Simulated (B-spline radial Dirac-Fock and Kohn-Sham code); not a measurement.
# Core and valence levels of Cf⁶²⁺

System: californium as Cf⁶²⁺, configuration [Ar] 3d10 4s2 4p6; nuclear rms radius 5.8435 fm (A = 251).

The run's input, task.json:

```json
{"items": [{
  "Z": 98,
  "q": 62,
  "cfg": [[1, 0, 2], [2, 0, 2], [2, 1, 6], [3, 0, 2], [3, 1, 6], [3, 2, 10], [4, 0, 2], [4, 1, 6]],
  "A": 251,
  "rrms": 5.8435,
  "do": ["binding"]
}]}
```

Command: `python xray_run.py task.json out`

These are calculated numbers from an atomic code on a B-spline grid; the model is ΔSCF Dirac-Fock with Breit, self-energy and vacuum polarisation, finite nucleus, configuration average. Correlation and solid-state effects are left out. Energies are counted from the vacuum level.

All terms are in eV, carry their sign (relaxation lowers the binding energy) and add up to the binding energy; ⟨r⟩ is the mean radius of the orbital in the initial state.

```
subshell  −ε (Koopmans)  relaxation    Breit  self-energy  vacuum polarisation  binding energy  ⟨r⟩ (bohr)
       K       139721.5      -68.65  -604.27      -443.82               122.10        138726.8       0.012
      L1        29950.8      -26.32   -79.29       -76.13                20.42         29789.5       0.051
      L2        29054.2      -32.10  -128.92        -9.28                 3.04         28886.9       0.041
      L3        23772.4      -25.34   -65.82        -7.16                -0.58         23673.5       0.052
      M1        10409.9       -5.98   -17.81       -18.48                 4.98         10372.6       0.132
      M2        10012.9       -7.03   -28.60        -2.79                 0.83          9975.3       0.123
      M3         8719.4       -5.27   -14.19        -2.09                -0.18          8697.7       0.141
      M4         8120.1       -7.26   -12.76         1.04                -0.21          8100.9       0.122
      M5         7867.0       -6.56    -8.75         0.42                -0.19          7851.9       0.127
      N1         4963.0       -0.78    -5.98        -6.15                 1.67          4951.8       0.264
      N2         4771.2       -0.93    -9.32        -0.92                 0.29          4760.4       0.259
      N3         4334.5       -0.69    -4.60        -0.71                -0.06          4328.4       0.286
```

For the deepest level, K (1s), the Breit terms make up -0.436 % of the binding energy, QED -0.232 % and orbital relaxation -0.049 %.

Going to the tabulated ground configuration of the next ion removes an electron from N3 (4p3/2), computed at 4328.4 eV. NIST lists 4329 ± 15 eV as the ionisation energy of this species (theoretical), +0.56 eV from the computed value, within the stated uncertainty.
